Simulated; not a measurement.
Values are calculated unless marked as measured or tabulated.
Q: Cm II, configuration [Rn] 5f7 7s2 (the NIST ground configuration). Code: a radial shooting solver on a logarithmic mesh with Libxc functionals. Model: scalar-relativistic Kohn-Sham, Slater X-alpha with alpha = 0.776, spin-polarised, spherical densities, finite nucleus; open shells are filled with parallel spins first (spin-orbit coupling, left out, can overturn this in heavy ions); Fermi nuclear charge, rms radius 5.8153 fm. Some entries of the table are withheld. Estimate them.

orbital,occ.,eigenvalue (hartree),<r> (bohr),<1/r> (bohr^-1)
1s down,1,-4733.292,0.01281,132.5
1s up,1,-4733.292,0.01281,132.5
2s up,1,-901.2111,0.05369,31.30
2s down,1,-901.2092,0.05369,31.30
2p up,3,-738.1577,0.05061,25.53
2p down,3,-738.1559,0.05061,25.53
3s up,1,-231.2912,0.1386,11.50
3s down,1,-231.2545,0.1386,11.50
3p up,3,-186.4452,0.1437,9.891
3p down,3,-186.4071,0.1437,9.892
3d up,5,-149.9136,0.1310,9.131
3d down,5,-149.8828,0.1310,9.132
4s up,1,-60.81025,0.2985,5.039
4s down,1,-60.78300,0.2985,5.038
4p up,3,-46.15834,0.3232,4.385
4p down,3,-46.13283,0.3232,4.385
4d up,5,-32.25692,0.3343,3.962
4d down,5,-32.22866,0.3342,3.963
4f up,7,-17.84062,0.3263,3.626
4f down,7,-17.80116,0.3261,3.627
5s up,1,-14.17115,0.6123,2.308
5s down,1,-14.04163,0.6104,2.318
5p up,3,-9.53296,0.6912,1.979
5p down,3,-9.37033,0.6885,1.989
5d up,5,-4.87891,0.8023,1.656
5d down,5,-4.68726,0.7992,1.665
6s up,1,(1),1.330,0.9970
6s down,1,(2),1.347,0.9819
6p up,3,-1.31430,1.642,0.7893
6p down,3,-1.17620,1.689,0.7642
5f up,7,-0.64882,1.180,1.121
5f down,0,-0.45794,1.234,1.092
7s up,1,-0.39595,3.369,0.3725
7s down,1,-0.37189,3.512,0.3558

A: 
(1) 6s up eigenvalue (hartree): -2.44949
(2) 6s down eigenvalue (hartree): -2.26489

The calculation behind this needed 0.26 s on one thread (processor not recorded).
